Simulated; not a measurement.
The numbers below are computed, except where a source is named.
Es67+, 32 electrons, occupied as [Ar] 3d10 4s2 4p2.

Level of theory: Dirac Kohn-Sham, LB94 model potential, spin-unpolarised, spherical densities, finite nucleus; open shells fill j = l - 1/2 first; Fermi nuclear charge, rms radius 5.85 fm (estimated from 0.836 A^(1/3) + 0.57 fm) (a radial shooting solver on a logarithmic mesh with Libxc functionals).

Energy parts (eV):
| part | energy |
|---|---|
| kinetic | 1071988.79 |
| electron-nucleus | -2001950.00 |
| Hartree | 125334.34 |
(The LB94 potential has no energy functional, so no total or exchange-correlation energy is given.)

Orbitals (lengths in bohr, moments of r in powers of bohr; r(max) is where P^2 peaks):
orbital  occ.  eigenvalue (eV)      <r>      <r^2>    r(max)  small-component weight
1s1/2       2        -143391.4  0.01219  0.0002110  0.007060                1.52e-01
2s1/2       2        -31067.79  0.05014   0.003053   0.04316                3.64e-02
2p1/2       2        -30258.14  0.04007   0.002058   0.03002                3.67e-02
2p3/2       4        -24647.65  0.05125   0.003202   0.03992                3.01e-02
3s1/2       2        -11035.93   0.1293    0.01928    0.1215                1.30e-02
3p1/2       2        -10666.42   0.1206    0.01708    0.1117                1.30e-02
3p3/2       4        -9300.261   0.1393    0.02255    0.1305                1.11e-02
3d3/2       4        -8731.475   0.1193    0.01661   0.09935                1.10e-02
3d5/2       6        -8461.677   0.1247    0.01803    0.1043                1.05e-02
4s1/2       2        -5451.247   0.2562    0.07422    0.2553                6.05e-03
4p1/2       2        -5287.772   0.2502    0.07140    0.2487                5.99e-03
4p3/2       0        -4804.519   0.2768    0.08705    0.2776                5.35e-03

The highest occupied level is 4p1/2 at -5287.8 eV. Summed over all electrons, <r^2> = 0.6522 bohr^2, which gives a Langevin (diamagnetic) susceptibility term of -0.517 x 10^-6 cm^3/mol. The electron density at the nucleus is 1.124e+07 e/bohr^3. The density falls to 0.001 e/bohr^3 at r = 0.67 bohr.

Time and hardware: the calculation behind this needed 0.12 s on one thread (processor not recorded).
